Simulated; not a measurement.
Values are calculated unless marked as measured or tabulated.
Species: Rh XXVIII. Configuration: [Ar].

Code: a radial shooting solver on a logarithmic mesh with Libxc functionals. Model: scalar-relativistic Kohn-Sham, exchange-only r2SCAN, spin-polarised, spherical densities, finite nucleus; meta-GGA in the generalised Kohn-Sham scheme; Fermi nuclear charge, rms radius 4.4945 fm.

Energy parts (eV):
part                   energy
total             -116840.256
kinetic            121522.551
electron-nucleus  -257711.896
Hartree             21971.063
exchange            -2621.974

Orbitals (lengths in bohr, moments of r in powers of bohr; r(90%) holds 90 % of the orbital's charge):
| orbital | occ. | eigenvalue (eV) | <1/r> | <r> | r(90%) |
|---|---|---|---|---|---|
| 1s | 2 | -24348.24 | 47.04 | 0.03264 | 0.0585 |
| 2s | 2 | -4599.030 | 10.77 | 0.1405 | 0.216 |
| 2p | 6 | -4256.627 | 10.40 | 0.1224 | 0.199 |
| 3s | 2 | -1640.261 | 4.170 | 0.3534 | 0.514 |
| 3p | 6 | -1527.225 | 4.020 | 0.3451 | 0.511 |

The highest occupied level is 3p at -1527.2 eV. The electron density at the nucleus is 1.241e+05 e/bohr^3 (large components only).

Timing: the run behind this took 0.1 s of wall time on one thread (processor not recorded).
